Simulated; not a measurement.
Input:

Input:
```yaml
crystal:
  periodic: [false, false, false]
  atoms:
    - {symbol: C, position_ang: [1.68921057, -0.38959497, -0.52708370]}
    - {symbol: C, position_ang: [0.75462190, 0.15395693, 0.24251572]}
    - {symbol: C, position_ang: [-0.62612724, 0.49238941, -0.22442466]}
    - {symbol: O, position_ang: [-1.62950208, -0.17134035, 0.54492743]}
    - {symbol: H, position_ang: [1.50020664, -0.61143889, -1.57187190]}
    - {symbol: H, position_ang: [2.67602028, -0.62453304, -0.14926218]}
    - {symbol: H, position_ang: [0.95992023, 0.36218275, 1.28875840]}
    - {symbol: H, position_ang: [-0.72965390, 0.26416257, -1.29209074]}
    - {symbol: H, position_ang: [-0.82542426, 1.55786458, -0.09042587]}
    - {symbol: H, position_ang: [-1.45128369, -1.11802335, 0.50942869]}
basis:
  gaussian:
    orbitals: def2-TZVPD
hamiltonian:
  xc: {name: r2SCAN}
magnetization: {spin_polarized: true, initial_magnetization: 2}
```

Task: Predict the final energy.

Result: -192.92830 Eh (r2SCAN/def2-TZVPD). The basis has 205 functions.
